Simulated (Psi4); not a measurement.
A dimer, C3H9Al ··· F2 (SMILES [CH3][Al]([CH3])[CH3] and FF); the first 13 atoms form monomer A.

```
15

C     -1.4171    -1.3541    -0.1608
Al    -0.0002    -0.0001     0.0005
C      1.8886    -0.5352    -0.1132
C     -0.4717     1.8892     0.2746
H     -1.0382    -2.3815    -0.2872
H     -2.0747    -1.1335    -1.0219
H     -2.0748    -1.3465     0.7277
H      2.5954     0.3062    -0.0259
H      2.0969    -1.0492    -1.0695
H      2.1391    -1.2644     0.6793
H     -0.0220     2.2763     1.2075
H     -0.0642     2.5188    -0.5377
H     -1.5572     2.0740     0.3264
F     -0.1066    -0.5979     2.8610
F      0.6066    -0.1016     3.9543
```

### Question
What interaction energy does SAPT0/jun-cc-pVDZ, frozen core (Psi4 1.11) give, and which attractive term is the largest?

### Answer
Total -2.24 kJ/mol: electrostatics -3.49, exchange 8.68, induction -2.36, dispersion -5.07. The most attractive term is dispersion.
